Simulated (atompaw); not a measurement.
## Hf: PAW (atompaw) pseudisation with PBE, scalar-relativistic reference atom.

The input file (atompaw 4.2.0.5):

```
Hf 72
GGA-PBE scalarrelativistic loggrid 2001 logderivrange -2 5 176
6 6 5 4 0 0
6 0 1.5
6 1 0.5
5 2 2
0 0 0
c
c
c
c
c
v
c
c
c
c
v
c
c
v
c
2
3.00 2.20 2.30 1.70
y
2.6
n
y
0.7
n
y
3.4
n
custom rrkj gramschmidtortho sinc
bessel
3.00
3.00
3.00
3.00
1.95
3.00
PWSCFOUT
UPFDX 0.0125d0 UPFXMIN -7.d0 UPFZMESH 72.d0
END
```

Command:

```bash
atompaw < Hf.input > Hf.log
```

Output (summary file):

```
Completed calculations for Hf (AE)

 Exchange-correlation type: GGA, Perdew-Burke-Ernzerhof

 Radial integration grid is logarithmic
 r0 =   9.4764859E-05 h =   6.8230699E-03   n =      2001 rmax =   8.0000000E+01

 Scalar relativistic calculation

 AEatom converged in  34 iterations
   nz     =  72.00
   delta  =       7.994860744721E-16

 All Electron Orbital energies:
  n  l      occupancy      energy
  1  0      2.0000000E+00 -4.7986673E+03
  2  0      2.0000000E+00 -8.2070062E+02
  3  0      2.0000000E+00 -1.8704198E+02
  4  0      2.0000000E+00 -3.7726814E+01
  5  0      2.0000000E+00 -4.9808367E+00
  6  0      1.5000000E+00 -4.0981027E-01
  2  1      6.0000000E+00 -7.2057070E+02
  3  1      6.0000000E+00 -1.5713359E+02
  4  1      6.0000000E+00 -2.7916855E+01
  5  1      6.0000000E+00 -2.6697891E+00
  6  1      5.0000000E-01 -1.2841354E-01
  3  2      1.0000000E+01 -1.2175809E+02
  4  2      1.0000000E+01 -1.5245066E+01
  5  2      2.0000000E+00 -2.4267572E-01
  4  3      1.4000000E+01 -1.2923314E+00

 Total energy
   Total                    :   -30156.29571666796619

 ---
 Completed calculations for Hf (SC)

 Exchange-correlation type: GGA, Perdew-Burke-Ernzerhof

 Radial integration grid is logarithmic
 r0 =   9.4764859E-05 h =   6.8230699E-03   n =      2001 rmax =   8.0000000E+01

 Scalar relativistic calculation

 SCatom converged in   6 iterations
   nz     =  72.00
   delta  =       5.619335773044E-15

 Valence Electron Orbital energies:
  n  l      occupancy      energy
   6  0      1.5000000E+00 -4.0981027E-01
   6  1      5.0000000E-01 -1.2841353E-01
   5  2      2.0000000E+00 -2.4267573E-01

 Total energy
   Total                    :   -30156.29571666850825
   Valence                  :     -617.75741845978973

 PAW parameters:
       lmax =            2
         rc =    3.0044654809515108
        irc =         1520
   rc_shape =    2.2101274777458118
    rc_vloc =    2.3024881329708089
    rc_core =    1.7053337679540159
   Vloc: truncated form - Vps(r)=A.sin(qr)/r for r<rc
   Projector type: RRKJ pseudization + Gram-Schmidt ortho.
   Sinc^2 compensation charge shape zeroed at   2.2101E+00

 Number of basis functions     6
 No.   n  nodes  l      Energy         Cp coeff         Occ
  1    6    5    0   -0.4098103E+00  0.1000000E+01  0.1500000E+01
  2  999    6    0    0.2600000E+01  0.1128962E+00  0.0000000E+00
  3    6    4    1   -0.1284135E+00  0.1000000E+01  0.5000000E+00
  4  999    5    1    0.7000000E+00  0.2074233E-01  0.0000000E+00
  5    5    2    2   -0.2426757E+00  0.1000000E+01  0.2000000E+01
  6  999    3    2    0.3400000E+01  0.9365799E+00  0.0000000E+00

 Eigenvalues of overlap operator (in the basis of projectors):
    1        5.35052246E-01
    2        8.02228797E-01
    3        1.22938779E+00
    4        7.67183025E+00
    5        1.40215676E+01
    6        4.95189554E+01

 Orbital leakage outside PAW augmentation regions
   orb  is_core?  %out_of_sphere
   1 0    T           0.00
   2 0    T           0.00
   3 0    T           0.00
   4 0    T           0.00
   5 0    T           0.05
   6 0    F          58.91
   2 1    T          -0.00
   3 1    T           0.00
   4 1    T           0.00
   5 1    T           0.52
   6 1    F          87.43
   3 2    T           0.00
   4 2    T           0.00
   5 2    F          25.75
   4 3    T           0.06

 Summary of PAW energies
   Total valence energy     :   -617.75749587309338
   Smooth energy            :      0.94403081940852
   One center               :   -618.70152669250194
   Smooth kinetic           :      5.19912867991589
   Vloc energy              :      1.79627871125758
   Smooth exch-corr         :    -14.95653637810586
   One-center xc            :   -600.13708739282652
```

The run took about 25 s on one core of a shared server CPU.
